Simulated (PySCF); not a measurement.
# Working out the ionisation energy of F⁺

F⁺ [He] 2s2 2p4 (3P) → F²⁺ [He] 2s2 2p3 (4S). Computed with PySCF 2.14 in def2-QZVPPD, with no relativity, point nucleus. Frozen: 1s2. Energies in hartree (1 hartree = 27.21139 eV):

| part | F⁺ (lower) | F²⁺ (upper) |
| --- | --- | --- |
| UHF | -98.840749 | -97.613300 |
| CCSD correlation | -0.172152 | -0.121476 |
| (T) | -0.002505 | -0.001422 |

Task: What does Hartree-Fock give?

Result: (-97.613300) − (-98.840749) = 1.227449 hartree = 33.401 eV.

Task: What do CCSD and CCSD(T) give?

Result: The CCSD correlation energies differ by 0.050676 hartree = 1.379 eV and the triples by 0.001083 hartree = 0.029 eV, so CCSD gives 34.780 eV and CCSD(T) 34.809 eV.

Measured between the centres of the two terms (NIST): 34.950 eV, so CCSD(T) (valence) is off by -0.141 eV.

What remains against the reference includes basis incompleteness, the frozen core and higher excitations.
